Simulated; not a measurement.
Reactions of `CB[SiH](C)S`.

Isolated molecules relaxed with PBE0-D4/def2-TZVP; ΔE leaves out vibrations. CCSD(T)/CBS adds triple-zeta CCSD(T) − MP2 to the extrapolated MP2 energy (def2 sets, frozen cores). This one scheme is used for every species. DFT in def2-TZVPP. B3LYP here is the variant with VWN-RPA as its local correlation; programs differ in this. Triplets are unrestricted, without spin–orbit coupling. Each species was taken in one conformer, which may not be the lowest. Close contacts that the SMILES don't draw, and that count in the energies: S···B 2.12 Å in `CB[SiH](C)S`.

```tsv
reaction	CCSD(T)/CBS(def2) (kJ/mol)
`CB[SiH](C)S` + NH₃ → `CB[SiH](C)N` + H₂S	19
`CB[SiH](C)S` + H₂ → `CB[SiH2]S` + CH₄	-27
`CB[SiH](C)S` → `CBS` + `C[SiH]`	175
`CB[SiH](C)S` → `CBC` + `[SiH]S`	?
`CB[SiH](C)S` + HCl → `C[SiH](S)Cl` + `BC`	?
`CB[SiH](C)S` → `[CH2]` (triplet) + `CB[SiH2]S`	476
`CB[SiH](C)S` → `BC(C)[SiH2]S`	22
`CB[SiH](C)S` + CH₃SH → `CS[SiH](C)S` + `BC`	-90
`CB[SiH](C)S` + `N[SiH3]` → `C[SiH](S)N[SiH3]` + `BC`	-93
`CB[SiH](C)S` + H₂O → `C[SiH](O)S` + `BC`	?
```

Fill in the missing values. (Best estimate.)

The program gave: `CB[SiH](C)S` → `CBC` + `[SiH]S`: +137.2 kJ/mol; `CB[SiH](C)S` + HCl → `C[SiH](S)Cl` + `BC`: -124.6 kJ/mol; `CB[SiH](C)S` + H₂O → `C[SiH](O)S` + `BC`: -123.0 kJ/mol.

Largest T1 diagnostic: 0.016, for `[SiH]S`.

Wall-clock times of runs on species here (2 to 15 atoms): PBE0-D4/def2-TZVPP single point (22 runs), 0.05 to 4.9 s each on 2 to 4 threads, plus one NVIDIA H100 GPU for one of the runs; PBE0-D4/def2-TZVP vibrational analysis (21 runs), 0.15 s to 4.3 min each on 2 to 4 threads. They ran on various AMD EPYC, Arm Neoverse and Intel Xeon processors (where recorded). Some hosts and some GPUs were shared with other jobs. The program was a development build.
